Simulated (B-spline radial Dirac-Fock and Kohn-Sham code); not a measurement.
# Compton profile of Rn¹⁰⁺

System: Rn¹⁰⁺, [Xe] 4f14 5d8.

Calculated with an atomic code on a B-spline grid, using the impulse approximation on Dirac-Fock densities. pz is in atomic units of momentum; subshell profiles are per electron, for a selection of subshells; open shells are spread over both j values by their weights.

| pz | J total | J 2p1/2 | J 4f7/2 | J 5d5/2 |
| --- | --- | --- | --- | --- |
| 0 | 6.048 | 0.0142 | 0.0548 | 0.168 |
| 0.29 | 6.027 | 0.0142 | 0.0548 | 0.168 |
| 0.41 | 6.005 | 0.0142 | 0.0548 | 0.168 |
| 0.59 | 5.957 | 0.0142 | 0.0548 | 0.168 |
| 0.84 | 5.856 | 0.0142 | 0.0548 | 0.167 |
| 1.2 | 5.628 | 0.0142 | 0.0548 | 0.164 |
| 1.7 | 5.137 | 0.0142 | 0.0548 | 0.148 |
| 2.4 | 4.249 | 0.0142 | 0.0547 | 0.104 |
| 3.5 | 3.125 | 0.0142 | 0.0537 | 0.0352 |
| 4.9 | 2.430 | 0.0142 | 0.0492 | 0.00764 |
| 7 | 1.700 | 0.0141 | 0.0365 | 0.00584 |
| 10 | 0.9798 | 0.0139 | 0.0183 | 0.00220 |
| 14 | 0.5480 | 0.0133 | 0.00595 | 0.000445 |
| 20 | 0.2739 | 0.0116 | 0.00103 | 0.000360 |
| 29 | 0.1176 | 0.00801 | 8.81e-05 | 0.000135 |
| 41 | 0.04798 | 0.00410 | 5.37e-06 | 2.32e-05 |
| 59 | 0.01745 | 0.00134 | < 1e-6 | 2.01e-06 |
| 84 | 0.006333 | 0.000321 | < 1e-6 | < 1e-6 |

J(0) = 6.048. The 5d5/2 subshell gives the largest part, 13 %.

Mean momentum ⟨p⟩ by subshell (a.u.): 1s1/2 98.3, 2s1/2 35.0, 2p1/2 45.7, 2p3/2 38.2, 3s1/2 17.5, 3p1/2 20.9, 3p3/2 18.6, 3d3/2 22.4, 3d5/2 21.7, 4s1/2 9.25, 4p1/2 10.4, 4p3/2 9.47, 4d3/2 10.6, 4d5/2 10.3, 4f5/2 11.0, 4f7/2 10.9, 5s1/2 4.39, 5p1/2 4.72, 5p3/2 4.33, 5d3/2 4.40, 5d5/2 4.28.
